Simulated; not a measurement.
Starting geometry of a relaxation: Al2(mu-H)2(OH)4 (intended: two H bridging the Al atoms, two OH on each Al), every atom displaced at random, sigma 0.10 A.

```xyz
12

Al     1.4217    -0.0808     0.0213
Al    -1.2176     0.0151     0.0942
H      0.0110     1.4155    -0.0161
O      1.9132    -0.3492     1.4810
H      2.3527     0.1510     2.3282
O      1.9145     0.0411    -1.4982
H      2.0274     0.0098    -2.5349
H     -0.0079    -1.1427     0.0098
O     -1.8616     0.0075     1.4919
H     -2.2782    -0.1215     2.3593
O     -1.9371    -0.0030    -1.4437
H     -2.3381     0.0572    -2.2928
```
Charge 0, spin multiplicity 1.

Q: Describe the outcome of relaxing it with PBE0-D3(BJ)/def2-TZVP, restricted as run.

A: After 28 energy evaluations the energy has fallen by 48.6 kcal/mol and it settles into the intended doubly H-bridged structure. The displacement had left the bridging H3 too far from both Al atoms, and the two contacts shorten again: Al1–H3 (2.06 → 1.73 Å), Al2–H3 (1.87 → 1.74 Å). The end point (Ci): minimum.

Final geometry:
Bonds (Å): Al1–Al2 2.561, Al1–H3 1.728, Al1–O4 1.690, Al1–O6 1.688, Al1–H8 1.745, Al2–H3 1.745, Al2–H8 1.728, Al2–O9 1.688, Al2–O11 1.690, O4–H5 0.955, O6–H7 0.955, O9–H10 0.955, O11–H12 0.955; angles (°): Al2–Al1–H3 42.7, Al2–Al1–O4 113.8, Al2–Al1–O6 122.7, Al2–Al1–H8 42.2, H3–Al1–O4 106.1, H3–Al1–O6 114.9, H3–Al1–H8 84.9, O4–Al1–O6 123.4, O4–Al1–H8 108.6, O6–Al1–H8 112.2, Al1–Al2–H3 42.2, Al1–Al2–H8 42.7, Al1–Al2–O9 122.7, Al1–Al2–O11 113.9, H3–Al2–H8 84.9, H3–Al2–O9 112.2, H3–Al2–O11 108.6, H8–Al2–O9 114.8, H8–Al2–O11 106.1, O9–Al2–O11 123.4, Al1–H3–Al2 95.1, Al1–O4–H5 124.1, Al1–O6–H7 124.9, Al1–H8–Al2 95.1, Al2–O9–H10 124.9, Al2–O11–H12 124.1.

Bonds are judged by distance (1.2 times the sum of covalent radii, 1.32 for bridging hydrogen, 1.5 where pieces are held stiffly; atoms across a flat four-ring of two O, N, S or halogen bridges, and doubly bridged s-block atoms, are not joined).
